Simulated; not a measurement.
Species: SiH, charge 1, singlet. This closed-shell singlet is the ion's ground state. SiH+ (parent SMILES [SiH], singlet).
B3LYP-D3(BJ)/def2-TZVP minimum from the program:
```xyz
2

Si     0.0000     0.0000    -0.1010
H      0.0000     0.0000     1.4139
```
Charge +1, spin multiplicity 1.

Total energies in aug-cc-pV(T+d)Z, 4 correlated electrons, 5 frozen orbitals. Open shells are spin-unrestricted; no spin-orbit coupling. Correlated methods leave the cores frozen. No relativity. The restricted determinant of HSi+ (parent SMILES [SiH], singlet) is unstable towards broken spin symmetry in at least one set run.

| method | program | energy (Eh) | error against FCI (mEh) |
|---|---|---|---|
| HF | unnamed code | -289.16513 | 95.01 |
| MP2 | unnamed code | -289.23567 | 24.47 |
| CCSD | unnamed code | -289.25802 | 2.12 |
| CCSD(T) | unnamed code | -289.25967 | 0.47 |
| CCSDT(Q) | unnamed code | -289.26012 | 0.01 |
| CCSDTQ | unnamed code | -289.26014 | 0.00 |
| FCI | unnamed code | -289.26014 | 0.00 |

Rough core times of the program's runs on a shared machine: CCSD(T) under 20 s, CCSDT(Q) under 20 s, CCSDTQ 50 s, FCI under 20 s.
